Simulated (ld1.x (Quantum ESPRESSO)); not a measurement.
# What one change does to a pseudopotential (Md (Z = 101), TM)

Md, norm-conserving Troullier–Martins (Kleinman–Bylander form), made with ld1.x (Quantum ESPRESSO) 7.5 (LDA (PZ), scalar-relativistic). Core [Xe] 4f14 5d10 5f12, reference 6s2 6p6 6d1 7s1 7p0 (charge +1). Waves: 6p (bound): rc 1.90 bohr; 6d (bound): rc 2.95 bohr; 6s (bound): rc 1.15 bohr. Local part: the s channel. Core correction: none.

Occupied shells without a wave of their own: 7s. They enter only through the test configuration that unscreens the potential.

Change: wave 6s (bound): rc 1.15 bohr becomes 6s (bound): rc 1.34 bohr.

Cutoffs: the cutoffs (Ry, on a coarse ladder) from which the occupation-weighted sum of valence levels, in a spherical-Bessel basis at the reference potential, stays within 10 and 1 mRy of its value at 400 Ry; they do not see the model core or the augmentation charge, which bear on the density cutoff. Errors are all-electron minus pseudo energies relative to the spin-unpolarised reference configuration. Spin-polarised tests are left out, since the open f shell is frozen unpolarised in the core.

Task: What does the change do?

Result: The potential gets softer (110 Ry and 160 Ry → 80 Ry and 140 Ry); the errors of the 7 common tests hardly move; neither file shows a bound ghost. A larger radius leaves more room for a smooth pseudo-wave, so fewer plane waves are needed.

```csv
quantity,base,changed
"cutoff, loose",110 Ry,80 Ry
"cutoff, tight",160 Ry,140 Ry
bound ghosts,none,none
"largest miss of a reference level, eV",0.11,0.11
"error for 6s2 6p6 6d1 7s2 7p0, meV [ΔE -7.98 eV]",+100,+96
"error for 6s2 6p6 6d1 7s0 7p0, meV [ΔE 14.12 eV]",-132,-126
"error for 6s2 6p6 6d0 7s0 7p0, meV [ΔE 33.40 eV]",-203,-195
"error for 6s2 6p6 6d1 7s0 7p2, meV [ΔE 0.74 eV]",-41,-37
"error for 6s2 6p6 6d2 7s0 7p0, meV [ΔE 3.23 eV]",-108,-104
"error for 6s2 6p5 6d1 7s2 7p0, meV [ΔE 25.89 eV]",-65,-71
"error for 6s2 6p6 6d0 7s2 7p0, meV [ΔE -3.04 eV]",+123,+119
s: phases at 3.21 bohr within 0.05 rad from the reference energy up to (Ry; the scan ends near 5),n/a,n/a
p: phases at 3.21 bohr within 0.05 rad from the reference energy up to (Ry; the scan ends near 5),-0.1,-0.1
d: phases at 3.21 bohr within 0.05 rad from the reference energy up to (Ry; the scan ends near 5),1.5,1.5
```

Base: The 7s level has no wave, so the channel is fitted at the deeper level alone: the likely source of the large errors.

Two timed runs behind this took 3 s of wall time each, on one thread (processor not recorded).
